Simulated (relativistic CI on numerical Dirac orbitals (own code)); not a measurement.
Ions with 38 electrons, Cf⁶⁰⁺ to Lr⁶⁵⁺

Method of calculation: Dirac-Coulomb-Breit CI, orbitals from a KLI potential per configuration, model QED (radiative potential, 1s self-energy scaled to tabulated hydrogen-like ionisation energies), unscaled Slater integrals (own radial code, finite nucleus).

Configurations in the expansion (outside the closed core [Ar] 3d10): 4s2.4p6.4d2, 4s2.4p6.5s2, 4s2.4p5.4d3, 4s2.4p6.4d.4f, 4s2.4p6.4f2, 4s2.4p6.4d.5s, 4s.4p6.4d3. Levels of other configurations are missing.

Energies above each ion's lowest level, in eV. Levels are followed by their leading LS label, which can pass from one level to another where the coupling changes.

```tsv
Ion	4s2.4p6.4d2 3F_2	4s2.4p6.4d2 3P_0	4s2.4p6.4d2 3F_3	4s2.4p6.4d2 3P_2	4s2.4p6.4d2 3P_1
Cf⁶⁰⁺	0	13.437	80.657	86.436	88.784
Es⁶¹⁺	0	13.66	85.011	90.874	93.269
Fm⁶²⁺	0	13.883	89.542	95.489	97.931
Md⁶³⁺	0	14.107	94.251	100.28	102.77
No⁶⁴⁺	0	14.331	99.146	105.26	107.8
Lr⁶⁵⁺	0	14.556	104.23	110.43	113.02
```

The lowest level keeps the configuration 4s2.4p6.4d2 and J = 2 throughout.

Between Z = 100 and 103 the energy of 4s2.4p6.4d2 3P_0 follows a local power law Z^1.6. For orientation: electrostatic splittings inside a shell grow about linearly with the screened charge, excitations that change n as its square, and fine structure as its fourth power; written in Z itself the exponents are larger, since the screened charge grows faster in proportion.

Timing: 6 timed runs behind this took 0.52 to 0.56 s of wall time each (median 0.54 s), on one thread (processor not recorded).
